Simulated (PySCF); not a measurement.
## Which basis set comes closest?

Molecule: SMILES c1(C)cnpc(C)c1, C6H8NP.

Atom-mapped SMILES (the numbers label the heavy atoms): `[CH3:1][c:2]1[cH:3][n:4][p:5][c:6]([CH3:7])[cH:8]1` (H(Xn): hydrogen on atom n).

Geometry PBE0-D3(BJ)/def2-SVP throughout; GIAO in PySCF, gas phase, one conformer, non-relativistic; equivalent atoms averaged; functional PBE0.

Reference values (measured; solution; Yu. Yu. Rusakov, I. L. Rusakova, Phys. Chem. Chem. Phys. 2023, supporting information (pecS-n basis sets for 31P)): δ(P5) = 263.3 ppm vs 85 % H3PO4. Computed shifts are taken against H3PO4, calculated as an isolated molecule at each level.

Q: How do the basis sets pcSseg-0, cc-pVDZ, def2-SVP, aug-cc-pVDZ, def2-TZVP perform against the reference? Times are CPU seconds on 1 thread of an Arm Neoverse V1, shared host.

A: 
| basis set | functions | P5 | abs. error P | core-s |
| --- | --- | --- | --- | --- |
| pcSseg-0 | 92 | 263.6 | 0.3 | 9.7 |
| cc-pVDZ | 156 | 260.3 | 3.0 | 20 |
| def2-SVP | 156 | 264.6 | 1.3 | 18 |
| aug-cc-pVDZ | 260 | 248.7 | 14.6 | 47 |
| def2-TZVP | 302 | 276.9 | 13.6 | 55 |

For 31P the closest is pcSseg-0 (0.3 ppm) and the furthest aug-cc-pVDZ (14.6 ppm). Where a smaller basis beats a larger one, errors probably cancel. One molecule is a small sample, and vibrational and solvent effects are absent from the calculation.

A small basis that lands close on one nucleus may do so by chance; judge by the trend and by all nuclei.
